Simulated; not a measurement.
The numbers below are computed, except where a source is named.
The einsteinium ion Es5+, 94 electrons, occupied as [Rn] 5f8 (the NIST ground configuration).

Level of theory: Dirac Kohn-Sham, BLYP, spin-unpolarised, spherical densities, point nucleus; open shells fill j = l - 1/2 first (a radial shooting solver on a logarithmic mesh with Libxc functionals).

Energy parts (hartree):
part                       energy
total                 -34003.3918
kinetic                43770.4231
electron-nucleus      -89534.5319
Hartree                12310.3493
exchange-correlation    -549.6324

Orbitals (lengths in bohr, moments of r in powers of bohr):
orbital	occ.	eigenvalue (hartree)	<r>
1s1/2	2	-5109.948	0.01216
2s1/2	2	-983.8544	0.05020
2p1/2	2	-950.4126	0.04023
2p3/2	4	-746.1314	0.05148
3s1/2	2	-255.8067	0.1313
3p1/2	2	-240.7114	0.1228
3p3/2	4	-192.7326	0.1430
3d3/2	4	-169.7530	0.1227
3d5/2	6	-160.4816	0.1285
4s1/2	2	-69.64383	0.2835
4p1/2	2	-62.72052	0.2808
4p3/2	4	-49.75195	0.3193
4d3/2	4	-39.03067	0.3133
4d5/2	6	-36.72027	0.3243
4f5/2	6	-22.59488	0.3075
4f7/2	8	-21.95715	0.3128
5s1/2	2	-17.80467	0.5772
5p1/2	2	-14.97413	0.5952
5p3/2	4	-11.62797	0.6754
5d3/2	4	-7.52675	0.7374
5d5/2	6	-7.02622	0.7642
6s1/2	2	-4.35000	1.231
6p1/2	2	-3.45804	1.344
6p3/2	4	-2.83861	1.548
5f5/2	6	-2.50120	1.011
5f7/2	2	-2.42296	1.034

The highest occupied level is 5f7/2 at -65.932 eV. For comparison, the ionisation energy in NIST's Atomic Spectra Database is 71 eV (theoretical). In exact Kohn-Sham theory the highest level is minus the ionisation energy, but local and semilocal functionals leave it too shallow, through self-interaction and a potential that decays too fast; potentials with the right tail come closer.

Beside tabulated values, note that spin-unpolarised runs miss the spin-polarisation part of the exchange energy of open shells.

Cost: the run behind this took 0.2 s of wall time on one thread (processor not recorded).
